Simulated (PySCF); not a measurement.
An unknown is described by computed data only.

Formula: C4H7NO2.

* Polarisability: 65.5 au [PBE0/def2-SVPD]
* NMR, other nuclei: isotropic shieldings of nuclei other than C and H, by class: 154 (1 N), -56 (1 O), 211 (1 O) ppm [GIAO PBE0/pcSseg-1]
* UV, first state: lowest singlet excitation: 5.88 eV (211 nm, f = 0.000) [TDDFT PBE0/def2-SVPD]
* UV, strongest line: among the 6 lowest singlet transitions: S6 at 7.26 eV (171 nm, f = 0.063) [TDDFT PBE0/def2-SVPD]
* Rotational structure: rotational constants A, B, C: 7.397, 1.418, 1.199 GHz [GFN2-xTB]
* 1H NMR: chemical shifts (computed TMS as zero) by class: 6.75 (1 H), 6.22 (1 H), 4.73 (1 H), 4.38 (1 H), 4.24 (1 H), 4.03 (2 H) ppm [GIAO PBE0/pcSseg-1]
* 13C NMR: chemical shifts (computed TMS as zero) by class: 168.1 (1 C), 158.1 (1 C), 90.4 (1 C), 68.3 (1 C) ppm [GIAO PBE0/pcSseg-1]

The electronic properties come from PySCF, for the isolated species, density fitting. Levels stand in brackets. One conformer (not necessarily the lowest) at the GFN2-xTB geometry, without solvent, vibrations or thermal averaging. NMR values are class means; diastereotopic atoms form classes of their own.

Question: Give a SMILES that accounts for the data.

Answer: Numbering: `[CH2:1]=[CH:2][O:3][CH2:4][C:5]([NH2:6])=[O:7]`. Its formula, C4H7NO2, gives 2 degrees of unsaturation: 0 rings and 2 π bonds in the structure found. 4 carbons fall into 4 classes; from least to most shielded: amide carbonyl carbon [C5] (168.1 ppm), vinylic carbon bearing oxygen [C2] (158.1 ppm), terminal =CH2 carbon [C1] (90.4 ppm), sp3 carbon bound to oxygen [C4] (68.3 ppm). Hydrogen classes from least to most shielded: 1 H on a vinylic carbon bearing oxygen, C2 (6.75 ppm), 1 H on an amide nitrogen, N6 (6.22 ppm), 1 H on an amide nitrogen, N6 (4.73 ppm), 1 H on a terminal =CH2 carbon, C1 (4.38 ppm), 1 H on a terminal =CH2 carbon, C1 (4.24 ppm), 2 H on an sp3 carbon bound to oxygen, C4 (4.03 ppm). The other shieldings belong to: 154 ppm, amide nitrogen [N6]; -56 ppm, amide oxygen [O7]; 211 ppm, ether oxygen [O3]. The optimised geometry has point group Cs and is an asymmetric top. Structure: `C=COCC(N)=O`. Computed isomers that give other values at the same levels: `[H]/N=C\CCOC=O` (rotational constant A: 5.320 GHz; this holds for the one conformer computed); `N#CCOCCO` (13C chemical shifts (computed TMS as zero) by class: 120.0 (1 C), 77.1 (1 C), 67.0 (1 C), 58.4 (1 C) ppm); `[H]/N=C(\C)COC=O` (13C chemical shifts (computed TMS as zero) by class: 175.0 (1 C), 166.0 (1 C), 69.5 (1 C), 26.7 (1 C) ppm). The assignments are read from this structure; whether some other isomer fits the data as well wasn't checked.

Conformer computed: `[CH2:1]=[CH:2][O:3][CH2:4][C:5]([NH2:6])=[O:7]`: C1–C2–O3–C4 0°, C2–O3–C4–C5 180°, O3–C4–C5–N6 0°, H–N6–C5–C4 180°, H–N6–C5–C4 0°.

Time and hardware: 5 timed runs behind this (inputs of 14 atoms) took 36 to 67 s of wall time each (median 46 s), on one thread of Arm Neoverse N1 or Intel Xeon at 2.5 GHz. For example: PBE0/pcSseg-1 NMR shielding (3 runs), 36 to 46 s each; TDDFT PBE0/def2-SVPD, 67 s. The times give a sense of scale, and aren't a controlled comparison. The hosts were shared with other jobs, which can slow a run.
